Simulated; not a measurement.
Dispersion coefficients C6 (hartree bohr^6) between ground-configuration atoms and ions, from the Casimir-Polder integral (3/pi) of alpha_A(iw) alpha_B(iw). Calculated with a radial shooting solver on a logarithmic mesh with Libxc functionals: scalar-relativistic Kohn-Sham, exchange-only LDA, spin-polarised, spherical densities, finite nucleus; open shells are filled with parallel spins first (spin-orbit coupling, left out, can overturn this in heavy ions); Fermi nuclear charge, rms radius of each element as measured or else 0.836 A^(1/3) + 0.57 fm. Response by self-consistent Sternheimer equations with the Hartree and adiabatic exchange-only LDA kernel, the relativistic mass of each level held fixed and spin-orbit coupling left out. For heavy and open-shell atoms this level of theory can miss by tens of per cent.

C6      Mn+   Sm2+    Cs+   Gd3+     Db     W+    Co+
Mn+   142.0
Sm2+  82.44  59.93
Cs+   134.1  92.63  147.3
Gd3+  56.18  44.01  66.89  33.04
Db    393.4  223.8  364.4  151.1   1095
W+    206.8  126.1  204.0  87.53  570.0  305.0
Co+   75.48  49.21  78.10  34.97  206.8  112.8  42.57

Static polarisabilities (bohr^3): Mn+ ([Ar] 3d5 4s1) 27.05, Sm2+ ([Xe] 4f6) 11.12, Cs+ ([Xe]) 16.80, Gd3+ ([Xe] 4f7) 5.892, Db ([Rn] 5f14 6d3 7s2) 85.18, W+ ([Xe] 4f14 5d4 6s1) 35.18, Co+ ([Ar] 3d8) 11.80. The combination rule 2 Ca Cb / ((alpha_b/alpha_a) Ca + (alpha_a/alpha_b) Cb) gives 93.88 for Cs+-Sm2+, against 92.63 from the integral.

Run times: 7 timed runs behind this took 0.75 to 4.3 s of wall time each (median 1.7 s), on one thread (processor not recorded).
